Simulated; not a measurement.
All-electron atom: Po10+ in [Kr] 4d10 4f14 5s1 5p6 5d7 (not the ground configuration). Calculated with a radial shooting solver on a logarithmic mesh with Libxc functionals: scalar-relativistic Kohn-Sham, BLYP, spin-polarised, spherical densities, finite nucleus; open shells are filled with parallel spins first (spin-orbit coupling, left out, can overturn this in heavy ions); Fermi nuclear charge, rms radius 5.5628 fm.

Radial electron density D(r) = 4 pi r^2 rho(r):

r (bohr)  D(r) (e/bohr)  spin D(r)
0.00156           25.55     0.0208
0.001787          30.48     0.0246
0.002048          36.15     0.0288
0.002346          42.60     0.0335
0.002688          49.83     0.0386
0.003104          58.28     0.0443
0.003556          66.90     0.0496
0.004074          75.94     0.0546
0.004668          85.13     0.0589
0.005348          94.09     0.0619
0.006127          102.3     0.0631
0.007019          109.3     0.0618
0.008042          114.6     0.0574
0.009287          117.7     0.0493
0.01064           118.1     0.0385
0.01219           116.1     0.0258
0.01397           112.5     0.0132
0.016             108.3    0.00380
0.01833           105.2    0.00168
0.021             104.9     0.0111
0.02406           108.9     0.0355
0.02779           118.3     0.0783
0.03184           131.2      0.131
0.03648           145.0      0.188
0.04179           156.0      0.240
0.04788           160.4      0.279
0.05485           156.4      0.309
0.06284           145.5      0.347
0.072             133.2      0.418
0.08315           125.9      0.542
0.09526           129.0      0.676
0.1091            139.6      0.748
0.125             149.6      0.663
0.1433            149.2      0.399
0.1641            134.4     0.0857
0.188             111.2    -0.0158
0.2154            92.13      0.306
0.2488            86.95       1.02
0.285             94.46       1.60
0.3266            102.4       1.61
0.3741            99.39      0.980
0.4286            83.40      0.249
0.4911            61.47      0.179
0.5626            42.82       1.16
0.6446            31.95       2.88
0.7444            27.04       4.62
0.8529            24.09       5.42
0.9771            19.82       5.11
1.119             14.15       3.98
1.283             8.543       2.58
1.469             4.302       1.38
1.684             1.780      0.601
1.929            0.5940      0.207
2.228            0.1428     0.0506
2.552           0.02773    0.00977
2.924          0.003795    0.00131
3.35          0.0003489   0.000115

D(r) has 4 maxima, at r = 0.0101, 0.0479, 0.133, 0.340 bohr, and minima at 0.0199, 0.0852, 0.241 bohr, inside which lie 1.86, 10.93, 30.05 electrons.

Run time: the calculation behind this took 0.35 s of wall time on one thread (processor not recorded).
